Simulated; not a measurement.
`C[BH][AlH][SiH2]C` + `OB[SiH3]` → `C[SiH2]OB[SiH3]` + `C[BH][AlH2]`  (cleavage of the Si–Al bond)

Computed with an electronic-structure code on PBE0-D4/def2-TZVP structures; ΔE is electronic, products minus reactants. CCSD(T)/CBS is the MP2 limit (def2-TZVPP, def2-QZVPP) plus CCSD(T) − MP2 in def2-TZVPP, frozen cores. DFT in def2-TZVPP. B3LYP here is the variant with VWN-RPA as its local correlation; programs differ in this. One conformer a species, not always the lowest.

| level | ΔE (kJ/mol) | difference from CCSD(T)/CBS |
| --- | --- | --- |
| PBE-D4 | -59.8 | 26.6 |
| r2SCAN-D4 | -79.8 | 6.6 |
| PBE0-D4 | -68.1 | 18.3 |
| B3LYP-D4 | -88.3 | -1.9 |
| ωB97X-V | -86.1 | 0.3 |
| ωB97M-V | -91.1 | -4.7 |
| B2PLYP | -90.1 | -3.7 |
| PBE | -58.2 | 28.2 |
| r2SCAN | -79.5 | 6.9 |
| PBE0 | -67.0 | 19.4 |
| B3LYP | -85.8 | 0.6 |
| HF/def2-TZVPP | -111.4 | -25.0 |
| MP2/def2-TZVPP | -92.4 | -6.0 |
| SCS-MP2/def2-TZVPP | -96.3 | -9.9 |
| CCSD/def2-TZVPP | -88.0 | -1.6 |
| CCSD(T)/def2-TZVPP | -84.4 | 2.0 |
| HF/def2-QZVPP | -114.0 | -27.6 |
| MP2/def2-QZVPP | -94.4 | -8.0 |
| SCS-MP2/def2-QZVPP | -98.1 | -11.7 |
| HF/CBS(def2) | -114.3 | -27.9 |
| MP2/CBS(def2) | -94.3 | -7.9 |
| CCSD/CBS(def2) | -89.9 | -3.5 |
| CCSD(T)/CBS | -86.4 | 0 |

Largest T1 diagnostic among the species: 0.014.

In def2-TZVPP, CCSD(T) changes the Hartree–Fock value by +27.0 kJ/mol (the triples alone add +3.6 kJ/mol) and MP2 changes it by +19.0 kJ/mol. From PBE to PBE0 (25 % exact exchange), in def2-TZVPP and without D4, ΔE moves by −8.8 kJ/mol.

CCSD(T)/CBS has its own doubt, a few kJ/mol and more with outer-core shells, so smaller differences from it don't rank the levels.

Wall-clock times of runs on species here (8 to 15 atoms): PBE-D4/def2-TZVPP single point (4 runs), 1.1 to 4.2 s each; r2SCAN-D4/def2-TZVPP single point (4 runs), 1.6 to 7 s each; MP2/def2-QZVPP single point (4 runs), 6 to 45 s each; CCSD(T)/def2-TZVPP single point (4 runs), 9.5 s to 22 min each. They ran on 2 to 4 threads of various AMD EPYC and Arm Neoverse processors. The hosts were shared with other jobs. The program was a development build.
